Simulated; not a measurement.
Harmonic frequencies (cm⁻¹) at PBE0-D4/def2-TZVP from the program: 22, 54, 60, 140, 183, 202, 433, 542, 704, 724, 731, 954, 955, 981, 1033, 2224, 2224, 2244.

Each molecule was computed in one conformer, which needn't be the lowest.

Task: Which molecule is it?
A. `[F][Ga]([Cl])[O][SiH3]`
B. `[SiH3][O][Ga]([Br])[Br]`
C. `C[O][Ga]([OH])[Br]`
D. `C=[CH][Ga]([F])[F]`

Result: A.

Wall times of runs on species here: PBE0-D4/def2-TZVP vibrational analysis (4 runs), 58 s to 9.2 min each. They ran on 2 to 4 threads of AMD EPYC 7B13 or Intel Xeon 6975P-C (where recorded), plus one NVIDIA H100 GPU for 2 of the runs. Some shared hosts and GPUs; development build.
